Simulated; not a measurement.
Ligand exchange: C3H7Br + Sn(CH3)(SH) → C3H8S + Sn(CH3)Br

Species: C3H7Br (2-bromopropane) `CC(C)Br`, singlet; Sn(CH3)(SH), singlet; C3H8S (2-propanethiol) `CC(C)S`, singlet; Sn(CH3)Br, singlet. The partners trade Br for SH: C–Br and Sn–SH bonds give way to C–SH and Sn–Br.

Shapes, held fixed at every level: PBE0-D4/def2-TZVP. Flexible molecules stand in one conformer, not always the lowest. Programs: an electronic-structure code. The zero-point and thermal change to 298 K, harmonic and unscaled (PBE0-D4/def2-TZVP), is +0.7 kJ/mol.

| level | kind | ΔH(298 K) (kJ/mol) | less CCSD(T)/def2-TZVPP | core time (sum over the molecules) |
| --- | --- | --- | --- | --- |
| HF/def2-TZVPP | Hartree–Fock | -51.7 | -16.6 | – |
| SPW92/def2-TZVPP | LDA | -34.4 | +0.7 | 12 s |
| B3LYP-D4/def2-TZVPP | global hybrid | -39.3 | -4.2 | 42 s |
| B2PLYP/def2-TZVPP | double hybrid | -38.6 | -3.5 | 50 s |
| CCSD(T)/def2-SVP | coupled cluster or CI | -47.8 | -12.7 | 49 s |
| CCSD/def2-TZVPP | coupled cluster or CI | -38.2 | -3.1 | – |
| CCSD(T)/def2-TZVPP | coupled cluster or CI | -35.1 | 0.0 | 18 min |

The highest level, CCSD(T)/def2-TZVPP, gives ΔH(298 K) = -35.1 kJ/mol; the levels span -51.7 to -34.4. The column of differences is taken from that level and isn't an error. No measured value is set beside it here. For atoms past krypton def2 sets carry core potentials with scalar relativity. Relativity is left out for Br unless named. Correlated rows may include outer-core shells of Br, Sn, which these sets cover unevenly. Core time is wall time times threads, on shared x86 and Arm servers, and rough.

Time and hardware: 24 timed runs behind this (inputs of 6 to 12 atoms) needed 0.7 s to 3.1 min of wall time each (median 3.4 s), on 2 to 4 threads of Arm Neoverse V1 (where recorded). For example: CCSD(T)/def2-SVP single point (4 runs), 1.8 to 7.5 s each; PBE0-D4/def2-TZVP vibrational analysis (4 runs), 50 s to 2.5 min each. The times give a sense of scale, and aren't a controlled comparison. Some hosts were shared with other jobs. The program was a development build.
